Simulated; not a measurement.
Coupled-cluster diagnostics for ScMe3 (C₃H₉Sc).

Geometry of the singlet (PBE0-D4/def2-SVP):

```xyz
13

Sc    0.0002   -0.0001   -0.0023
C    -2.1126   -0.2677    0.4654
H    -2.4225    0.2722    1.3798
H    -2.3636   -1.3352    0.6204
H    -2.7670    0.0814   -0.3567
C     0.8384   -0.8743   -1.8158
H     1.6115   -1.6321   -1.5817
H     1.3395   -0.1155   -2.4475
H     0.0791   -1.3734   -2.4466
C     1.2732    1.1467    1.3460
H     2.3118    1.2499    0.9798
H     1.3290    0.6784    2.3481
H     0.8830    2.1697    1.5111
```

Correlated methods freeze 8 core orbitals; core or outer-core shells of Sc are correlated, in sets that lack core-valence functions.

(1) Estimate the CCSD(T) correlation energy, the shares of MP2 and (T), T1 and the reference's ⟨S²⟩ for: charge 0, singlet, own geometry in def2-TZVP; and the rough time on 4 threads of Intel Xeon on a shared host.

Answers

(1) 
```csv
state,basis,correlation (eV),MP2 share (%),(T) share (%),T1,⟨S²⟩ (pure),wall time
"charge 0, singlet, own geometry",def2-TZVP,-24.643,89.5,3.5,0.012,0.00 (0.00),92 s
```
Customary marks for T1 are 0.02 (closed shells), 0.045 (open shells) and about 0.05 (3d metals). T1 stays under 0.02 throughout.
